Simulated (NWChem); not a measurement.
```
                    SMILES   formula       geometry optimised at
-  -----------------------  --------  --------------------------
A   [O]=[Mo]([F])([F])=[S]    MoSOF2               PBE0/def2-SVP
B  [Cl][Ta]([Cl])(=[O])[F]   TaOCl2F         PBE-D3(BJ)/def2-SVP
C      F[SiH](F)N[SiH](F)F  Si2NH3F4               PBE0/def2-SVP
D                       BF      BH2F  B3LYP/6-31G* (spherical d)
```

**Question.** Rank by vertical ionisation energy (ΔSCF), lowest first, as NWChem gives it at PBE/def2-SVP; def2 core potentials past Kr. Flexible species stand in one conformer each, which need not be the lowest.

**Answer.** A (10.50 eV), C (10.84 eV), B (11.30 eV), D (12.05 eV)
